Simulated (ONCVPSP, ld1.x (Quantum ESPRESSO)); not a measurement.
## Hardness and transferability of assorted potentials

Generated with ld1.x 7.5 (TM, RRKJ, ultrasoft, PAW), atompaw 4.2 or ONCVPSP 4.0.1. The cutoff is in Ry: for ld1.x and atompaw files where the sum of valence levels is converged to 10 mRy in a Bessel basis, for ONCV files where the hardest occupied wave has 1 mHa per electron of residual kinetic energy. The error is the largest all-electron minus pseudo excitation energy over each file’s own test configurations (ionisations up to +4, promotions, holes and added fractions of an electron), all of which were solved. The labels leave out finer settings (local radius, basis sizes, second energies), which also bear on the numbers. Spin-polarised tests are not counted. The rows are a selection from randomly drawn settings: files with unsolved tests, undetermined cutoffs or missed reference levels are left out.

A true bound ghost makes a file unfit for plane-wave use even where its test errors are small: the radial tests pick states by their node count and pass the ghost by.

```tsv
element	potential	cutoff (Ry)	largest error (meV)	bound ghosts
He	TM, PBE, scalar-relativistic, rc 0.70 (s), local smoothed, core correction no, reference 1s1	100	+12	none
Ti	ONCV, PBE, scalar-relativistic, rc 3.00/1.50/2.00 (spd), local smoothed, core correction no, reference 3p6 3d2 4s2, qcut 2.3/11.3/8.6, projectors 2/3/2	51	-169	none
Mn	TM, PBEsol, scalar-relativistic, rc 1.95/3.65/1.80 (spd), local s, core correction no, reference 3d5 4s2 4p0	80	-229	none
Sr	ONCV, LDA (Perdew-Wang 92), scalar-relativistic, rc 2.40/2.30/2.15 (spd), local smoothed, core correction yes, reference 4s2 4p6 5s2, qcut 4.8/5.5/4.6, projectors 2/2/2	17	-3.6	none
Ir	TM, LDA (PZ), scalar-relativistic, rc 2.00/2.95/1.95 (spd), local s, core correction yes, reference 5d7 6s1 6p0	40	-140	none
Pt	ONCV, PBEsol, scalar-relativistic, rc 1.55/1.10/2.25/1.75 (spdf), local smoothed, core correction yes, reference 5s2 5p6 5d8 6s2, qcut 6.9/6.1/6.3/6.7, projectors 2/2/2/3	312	-781	f
Pb	PAW, PBE, scalar-relativistic, rc 2.10/2.85/1.75 (spd), local smoothed, core correction yes, reference 5d10 6s2 6p0	40	+66	none
Pu	ONCV, PBEsol, scalar-relativistic, rc 2.30/3.00/1.10/1.55 (spdf), local smoothed, core correction yes, reference 5d10 5f6 6s2 6p6 7s1.75 7p0.25, qcut 5.7/5.1/16.5/12.1, projectors 2/2/1/2	153	-12	s, p
```

(1) Fill in the row for Sn: ONCV, PBE, scalar-relativistic, rc 1.35/1.60/1.65 (spd), local smoothed, core correction no, reference 4s2 4p6 4d10 5s2 5p2, qcut 9.1/10.1/7.6, projectors 2/2/2.

Answers

(1) cutoff 63 Ry, largest error -15 meV, bound ghosts: none.

Timing: 9 timed runs behind this took 1.7 to 8.4 s of wall time each (median 4.1 s), on one thread (processor not recorded).
